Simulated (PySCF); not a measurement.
## Eu(III) with different ligands

Computed with PySCF 2.14.0, PBE, def2-SVP on the ligands, density fitting, scalar-relativistic core potentials, no spin-orbit coupling, vacuum. The metal has lcecp-1-SVP with ECP52. Each complex is relaxed within the symmetry of a template of the same shape. Distances are means of the shortest metal–ligand contacts, charges and spins Mulliken's; removal energies are rigid, with the ligand's formal charge and no counterpoise, so too large; for an anion taken off a cation in vacuum most of it is the attraction of opposite charges, and multiply charged cations can part far more cheaply with an electron moved from ligand to metal. lcecp potentials hold a fixed number of 4f electrons in the core, out of states, spins and gaps.

Task: Order these by the energy to remove one first-named ligand, lowest first.
A. Eu(BH4)3
B. Eu(OH)3
C. Eu(CH3)3
D. Eu(CN)3

Result: A (8.21), D (8.76), C (9.34), B (11.15).

Task: What else do they give?

Result: 
| complex | point group | M–first ligand (Å) | charge on M (e) | dipole (D) | removal of one first-named ligand (eV) | strongest infrared band, degenerate modes summed (cm⁻¹) | unstable modes (below −25 cm⁻¹) |
| --- | --- | --- | --- | --- | --- | --- | --- |
| Eu(OH)3 | C3v | 2.090 | 0.87 | 0.71 | 11.15 | 349 | 0 |
| Eu(CH3)3 | C3 | 2.396 | 0.87 | 4.35 | 9.34 | – | 3 (soft) |
| Eu(BH4)3 | C3h | 2.305 | 0.43 | 0.00 | 8.21 | 1158 | 0 (lowest -21 cm⁻¹, within noise) |
| Eu(CN)3 | D3h | 2.383 | 1.23 | 0.00 | 8.76 | – | 1 (soft) |

Members with unstable modes aren't minima as they stand: saddle points kept by symmetry or, where the modes are soft, flat surfaces and noise. Moved off a saddle point of the template and relaxed again: Eu(CH3)3. One start shape was tried for each, so a minimum needn't be the lowest isomer.

Run times: 16 timed runs behind this (inputs of 7 to 16 atoms) took 1.6 s to 2.8 min of wall time each (median 25 s), on 2 to 4 threads of various AMD EPYC and Arm Neoverse processors. The hosts were shared with other jobs, which can slow a run.
